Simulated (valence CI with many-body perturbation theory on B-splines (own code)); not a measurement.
The numbers below are computed, except where a source is named.
**Run record, Cm56+**

Level of theory: configuration interaction combined with many-body perturbation theory (CI+MBPT): four valence electrons over a frozen Dirac-Fock core [Kr], radial functions for each j: 6 s, 6 p, 5 d, 5 f, 1 g, with the one-electron correlation potential Σ1 (screened to all orders), the two-electron term Σ2, the three-electron term Σ3, Breit, model QED; selected single and double excitations, second order for the rest, scaled by the run's own slope (own B-spline code, finite nucleus).

Command, and the settings that its task file holds:

```sh
python run_cv.py task.json out
```

```
atom Cm  Z=96  mass_number=247  rms_radius_fm=5.8153
core [Kr]
valence 4d4
avg = 1
basis = S
breit = 1
cap = 10000
capref = 1200
cscale = 1
de = 0.0
dress = 0
eps = 2e-08
extrap = 1
h = 0.27
hh = 1
l2 = 3
lcore = 6
maxit = 60
n2 = 5
natural = 1
nlev = 20
nno = [3, 3, 3, 3, 1]
nroot = 26
nsp = [3, 3, 2, 2, 0]
pt2 = 1
qed = 1
rmax = 3.94
rpa = 1
s1 = 1
s2 = 1
s3 = 1
screen = 1
tol = 2e-05
whole = 1
```

It took 26 s on 1 thread of Intel(R) Xeon(R) 6975P-C (Granite Rapids) (shared host).

Log. The first blocks belong to the next ion, which gives the ionisation energy. Fields: 2J, parity (1 odd), roots, reference size, generating configurations, candidates as configurations/state functions, variational space P, stored matrix elements, Davidson steps; e2 is the range of second-order energies in hartree. The first line gives the box (bohr), its intervals, the orbitals and the steps of their self-consistent field. Window is the range of levels sought, series limit the energy at which the first omitted orbital would enter, core excitation an estimate of the first excitation out of the core, left out the lowest levels not solved, and shifts from estimates the range by which levels moved from their first estimate, all in cm⁻¹.

```
rmax 3.9 intervals 57 orbitals 40 references ['4d4', '4d3 4f', '4d2 4f2', '4d3 5s', '4d 4f3'] scf 3 t 0.7
2J=3 par=0 roots 2 ref 38 generators 3 cand 792/1911 P 425/1000 nnz 0 it 0
2J=3 par=0 roots 2 ref 38 generators 7 cand 1038/2558 P 665/1661 nnz 0 it 5
   second order: generators 10 cand 1455/3414 e2 -0.00001 -0.00000
reference levels 697, estimated 31, window 1586564 1/cm; series limit 13682765, core excitation 1983205
2J=0 par=0 roots 4 ref 26 generators 8 cand 2717/6276 P 1093/2097 nnz 0 it 4
2J=0 par=0 roots 4 ref 26 generators 10 cand 2499/5789 P 1382/2905 nnz 1.1e+06 it 5
   second order: generators 12 cand 2848/6604 e2 -0.00001 -0.00000
2J=2 par=0 roots 3 ref 44 generators 5 cand 2825/17603 P 725/3559 nnz 3e+06 it 4
2J=2 par=0 roots 3 ref 44 generators 10 cand 2950/17939 P 1103/5453 nnz 5.8e+06 it 4
   second order: generators 10 cand 2572/16045 e2 -0.00002 -0.00001
2J=8 par=0 roots 5 ref 85 generators 6 cand 2989/29528 P 494/3571 nnz 3.2e+06 it 4
2J=8 par=0 roots 5 ref 85 generators 11 cand 3188/31392 P 1150/7989 nnz 1.3e+07 it 5
   second order: generators 14 cand 3224/35505 e2 -0.00003 -0.00001
2J=4 par=0 roots 6 ref 78 generators 8 cand 3386/29050 P 521/3593 nnz 3e+06 it 5
2J=4 par=0 roots 6 ref 78 generators 11 cand 3212/28028 P 1246/8605 nnz 1.3e+07 it 9
   second order: generators 12 cand 2487/23016 e2 -0.00003 -0.00001
2J=6 par=0 roots 4 ref 77 generators 5 cand 3024/30438 P 454/3604 nnz 3.3e+06 it 4
2J=6 par=0 roots 4 ref 77 generators 10 cand 3223/32095 P 1061/7964 nnz 1.3e+07 it 5
   second order: generators 11 cand 2616/27735 e2 -0.00003 -0.00002
2J=10 par=0 roots 2 ref 63 generators 2 cand 724/3265 P 543/3588 nnz 3.5e+06 it 4
2J=10 par=0 roots 2 ref 63 generators 6 cand 3014/26118 P 880/5590 nnz 7.2e+06 it 5
   second order: generators 8 cand 2677/24116 e2 -0.00002 -0.00002
2J=12 par=0 roots 2 ref 54 generators 2 cand 405/1450 P 749/3336 nnz 2.9e+06 it 3
2J=12 par=0 roots 2 ref 54 generators 6 cand 2600/19387 P 889/4108 nnz 3.8e+06 it 5
   second order: generators 9 cand 3152/26229 e2 -0.00002 -0.00002
left out: unestimated 2350170, estimated 1804558, shifts from estimates -98 to 11
operators 2.1
```

The Davidson iterations converged.

The last digits are not significant, and no measured levels were compared; by estimate large intervals hold to a few tenths of a per cent, small ones and those within an open d or f shell to about a per cent. The list stops below the first excitations out of the core. Only levels of the ground parity were solved; by the run's estimate the other parity begins above the list, which can be wrong where configurations are misplaced.

```
Valence energy                            : -534.8069 hartree
Ionisation energy                         : 3516.4 eV (NIST: 3515 ± 5 eV (theoretical))
Reference configurations for the orbitals : 4d4, 4d3 4f, 4d2 4f2, 4d3 5s, 4d 4f3
Radial orbitals                           : 40
Box radius                                : 3.94 bohr
Largest variational space                 : 8605
Lowest levels                             : (4d3/2^4) J=0 0, (4d3/2^3 4d5/2) J=1 541980, (4d3/2^3 4d5/2) J=4 600160, (4d3/2^3 4d5/2) J=2 615770, (4d3/2^3 4d5/2) J=3 628970, (4d3/2^2 4d5/2^2) J=2 [a] 1122200, (4d3/2^2 4d5/2^2) J=0 [a] 1124700, (4d3/2^2 4d5/2^2) J=4 [a] 1141200, (4d3/2^2 4d5/2^2) J=3 [a] 1147500, (4d3/2^2 4d5/2^2) J=5 1166600, (4d3/2^2 4d5/2^2) J=6 1183300, (4d3/2^2 4d5/2^2) J=1 1189300, (4d3/2^2 4d5/2^2) J=3 [b] 1200300, (4d3/2^2 4d5/2^2) J=4 [b] 1208000 cm⁻¹
```

Levels are named by their leading jj configuration (3d3/2^4 stands for four electrons in 3d with j = 3/2), which in mixed levels can hold well under half, so a name can repeat and another be missing. Letters in brackets count levels of one name in rising energy.
